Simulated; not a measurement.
Values are calculated unless marked as measured or tabulated.
Th40+, 50 electrons, occupied as [Kr] 4d10 5s2 5p2 (not the ground configuration). Code: a radial shooting solver on a logarithmic mesh with Libxc functionals. Model: scalar-relativistic Kohn-Sham, PBE, spin-polarised, spherical densities, finite nucleus; open shells are filled with parallel spins first (spin-orbit coupling, left out, can overturn this in heavy ions); Fermi nuclear charge, rms radius 5.7848 fm.

Radial electron density D(r) = 4 pi r^2 rho(r):

r (bohr),D(r) (e/bohr),spin D(r)
0.002015,47.20,0.000475
0.00229,54.44,0.000862
0.002603,62.36,0.00146
0.002958,70.87,0.00239
0.003362,79.83,0.00379
0.003821,89.02,0.00590
0.004343,98.17,0.00902
0.004936,106.9,0.0136
0.00561,114.8,0.0203
0.006428,121.7,0.0306
0.007306,126.4,0.0444
0.008303,128.9,0.0637
0.009437,129.1,0.0900
0.01073,127.2,0.125
0.01219,123.5,0.171
0.01385,119.2,0.229
0.01575,115.5,0.299
0.0179,114.0,0.378
0.02034,116.2,0.462
0.02312,122.9,0.540
0.02628,134.1,0.598
0.02986,148.3,0.618
0.03421,163.3,0.578
0.03889,173.6,0.474
0.0442,176.9,0.314
0.05023,171.9,0.138
0.05709,160.7,0.0112
0.06489,148.2,0.0126
0.07375,140.7,0.197
0.08382,142.3,0.545
0.09526,151.9,0.929
0.1083,162.5,1.14
0.1231,164.1,1.01
0.1399,150.1,0.555
0.159,122.7,0.0864
0.1821,91.80,0.0811
0.207,74.33,0.761
0.2352,72.77,1.72
0.2674,79.68,2.15
0.3039,82.24,1.52
0.3454,73.13,0.373
0.3925,55.45,0.0182
0.4461,37.66,1.32
0.5071,25.15,3.61
0.5763,17.34,5.19
0.655,11.47,4.95
0.7444,6.421,3.35
0.8529,2.628,1.54
0.9694,0.8264,0.523
1.102,0.1831,0.124
1.252,0.02743,0.0197
1.423,0.002657,0.00202
1.617,0.0001583,0.000126

D(r) has 4 maxima, at r = 0.00899, 0.0435, 0.117, 0.294 bohr, and minima at 0.0178, 0.0768, 0.222 bohr, inside which lie 1.83, 10.87, 28.92 electrons.

Run time: the calculation behind this took 0.28 s (wall time) on one thread (processor not recorded).
